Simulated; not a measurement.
Reactions of `[AlH2][SiH]1CBC1`.

Computed with an electronic-structure code on PBE0-D4/def2-TZVP structures; ΔE is electronic, products minus reactants. CCSD(T)/CBS is the MP2 limit (def2-TZVPP, def2-QZVPP) plus CCSD(T) − MP2 in def2-TZVPP, frozen cores. This one scheme is used for every species, atoms too. For atomizations the MP2-based limit and the directly extrapolated one differ by several kJ/mol either way, and by 10 to 25 for some Ge, Se and Sn compounds, so smaller differences from it don't rank the levels. Double bonds are as drawn, so ΔE can hold a change between cis and trans. Open shells (•) are unrestricted, without spin–orbit coupling. Spin–orbit coupling would lower the free atoms: a little for Al, B, C, Si. One conformer a species, not always the lowest. Close contacts that the SMILES don't draw, and that count in the energies: Cl···B 2.18 Å in `[AlH2][BH]CCl`.

Question: Order these by ΔE at CCSD(T)/CBS, lowest first. (Best estimate.)
A. `[AlH2][SiH]1CBC1` + HCl → `Cl[SiH]1CBC1` + `[AlH3]`
B. `[AlH2][SiH]1CBC1` + `N/C=C/C=O` → `N/[C]([AlH2])=C\C=O` + `B1C[SiH2]C1`
C. `[AlH2][SiH]1CBC1` → `[AlH2][C]1([SiH3])BC1`
D. `[AlH2][SiH]1CBC1` → `B/C=[CH]/[AlH][SiH3]`
E. `[AlH2][SiH]1CBC1` + `ClBCCl` → `[AlH2][BH]CCl` + `Cl[SiH]1CBC1`
F. `[AlH2][SiH]1CBC1` → `[AlH2]/[CH]=C/B[SiH3]`
G. `[AlH2][SiH]1CBC1` + `N[SiH2][SiH3]` → `[AlH2][NH][SiH2][SiH3]` + `B1C[SiH2]C1`
H. `[AlH2][SiH]1CBC1` → Al• + B• + 2 C• + 8 H• + Si•

Answer: G (-104.5 kJ/mol), A (-90.1 kJ/mol), B (+15.8 kJ/mol), E (+27.6 kJ/mol), C (+77.3 kJ/mol), D (+88.0 kJ/mol), F (+112.6 kJ/mol), H (+4482.6 kJ/mol).

Largest T1 diagnostic: 0.018, for Al•.

Wall-clock times of runs on species here (2 to 13 atoms): PBE0-D4/def2-TZVPP single point (14 runs), 0.2 to 7.5 s each on 2 to 4 threads; CCSD(T)/def2-TZVPP single point (14 runs), 0.25 s to 9.8 min each on 2 to 4 threads, plus one NVIDIA H100 GPU for one of the runs. They ran on various AMD EPYC and Arm Neoverse processors (where recorded). Some hosts and some GPUs were shared with other jobs. The program was a development build.
